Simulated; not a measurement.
Dispersion coefficients C6 (hartree bohr^6) between ground-configuration atoms and ions, from the Casimir-Polder integral (3/pi) of alpha_A(iw) alpha_B(iw). Method: scalar-relativistic Kohn-Sham, LDA (Slater exchange, VWN5 correlation), spin-unpolarised, spherical densities, finite nucleus; Fermi nuclear charge, rms radius of each element as measured or else 0.836 A^(1/3) + 0.57 fm; computed with a radial shooting solver on a logarithmic mesh with Libxc functionals. Response by self-consistent Sternheimer equations with the Hartree and adiabatic LDA kernel, the relativistic mass of each level held fixed and spin-orbit coupling left out. For heavy and open-shell atoms this level of theory can miss by tens of per cent.

C6,Md,Md+,Md2+,Md3+,Md4+,Md5+,Md6+
Md,1417,,,,,,
Md+,697.2,359.9,,,,,
Md2+,232.5,135.4,65.99,,,,
Md3+,179.8,107.3,54.74,45.77,,,
Md4+,147.5,89.27,46.86,39.39,34.03,,
Md5+,124.9,76.36,40.88,34.50,29.89,26.31,
Md6+,108.0,66.52,36.15,30.59,26.56,23.43,20.89

Static polarisabilities (bohr^3): Md ([Rn] 5f13 7s2) 105.1, Md+ ([Rn] 5f13 7s1) 42.95, Md2+ ([Rn] 5f13) 9.225, Md3+ ([Rn] 5f12) 6.557, Md4+ ([Rn] 5f11) 5.150, Md5+ ([Rn] 5f10) 4.242, Md6+ ([Rn] 5f9) 3.597. The combination rule 2 Ca Cb / ((alpha_b/alpha_a) Ca + (alpha_a/alpha_b) Cb) gives 213.3 for Md2+-Md, against 232.5 from the integral.

Timing: 7 timed runs behind this took 1.1 to 1.3 s of wall time each (median 1.1 s), on one thread (processor not recorded).
